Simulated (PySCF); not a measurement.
In(H)(F)2(AsH3) (AsF₂H₄In), SMILES [AsH3].[F][InH][F] (of its parts, which are bonded in the computed structure), neutral, multiplicity 1.

Geometry optimised at PBE-D3(BJ)/def2-SVP. The structure was generated by enumeration; whether it is a known compound was not checked. The def2 effective core potentials stand for the cores of In; spin–orbit coupling is left out.

Level of theory: PySCF with PBE-D3(BJ)/def2-SVP.

Frequencies are harmonic and unscaled.

Estimate the vibrational spectrum. (The exact figures need the calculation; the answer reports its results.)


```tsv
mode	ν (cm⁻¹)	IR (km/mol)	moving atoms (share of kinetic energy)
1	53	1.3	F 78 %, As 11 %
2	95	12.2	F 64 %, As 27 %
3	118	21.6	In 32 %, As 30 %, H 29 %, F 10 %
4	120	13.6	H 39 %, F 36 %, In 15 %, As 10 %
5	150	14.5	F 56 %, H 33 %, In 10 %
6	262	3.5	H 91 %
7	304	0.9	H 92 %
8	398	75.5	H 93 %
9	403	129.4	H 94 %
10	550	26.4	F 87 %, In 12 %
11	581	36.7	F 84 %, In 14 %
12	875	90.2	H 96 %
13	971	11.0	H 99 %
14	974	9.1	H 99 %
15	1795	92.4	H 99 %
16	2161	115.7	H 99 %
17	2221	30.4	H 99 %
18	2243	23.8	H 99 %
```
